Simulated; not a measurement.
Results of a calculation; reference values are marked as such.
Species: Tb II. Configuration: [Xe] 4f9 6s1.

Level of theory: Dirac Kohn-Sham, PBE, spin-unpolarised, spherical densities, finite nucleus; open shells are shared between the two j in proportion to 2j + 1; Fermi nuclear charge, rms radius 5.06 fm (a radial shooting solver on a logarithmic mesh with Libxc functionals).

Energy parts (hartree):
part                       energy
total                 -11717.7157
kinetic                12813.0958
electron-nucleus      -28829.5653
Hartree                 4555.8327
exchange-correlation    -257.0790

Orbitals (lengths in bohr, moments of r in powers of bohr):
| orbital | occ. | eigenvalue (hartree) | <r^4> |
|---|---|---|---|
| 1s1/2 | 2 | -1903.684 | 1.064e-06 |
| 2s1/2 | 2 | -315.6087 | 0.0001675 |
| 2p1/2 | 2 | -299.9556 | 0.0001034 |
| 2p3/2 | 4 | -272.5194 | 0.0001370 |
| 3s1/2 | 2 | -70.17932 | 0.006466 |
| 3p1/2 | 2 | -63.36826 | 0.005859 |
| 3p3/2 | 4 | -57.70424 | 0.007233 |
| 3d3/2 | 4 | -45.96445 | 0.005196 |
| 3d5/2 | 6 | -44.72871 | 0.005545 |
| 4s1/2 | 2 | -14.08511 | 0.1597 |
| 4p1/2 | 2 | -11.41575 | 0.1814 |
| 4p3/2 | 4 | -10.15517 | 0.2242 |
| 4d3/2 | 4 | -5.75881 | 0.3213 |
| 4d5/2 | 6 | -5.53114 | 0.3444 |
| 4f5/2 | 3.85714 | -0.36061 | 4.205 |
| 4f7/2 | 5.14286 | -0.33174 | 4.858 |
| 5s1/2 | 2 | -1.97721 | 5.895 |
| 5p1/2 | 2 | -1.26119 | 10.29 |
| 5p3/2 | 4 | -1.10028 | 13.54 |
| 6s1/2 | 1 | -0.32106 | 384.0 |

The highest occupied level is 6s1/2 at -8.737 eV. The density falls to 0.001 e/bohr^3 at r = 4.45 bohr.

Timing: the calculation behind this took 0.13 s of wall time on one thread (processor not recorded).
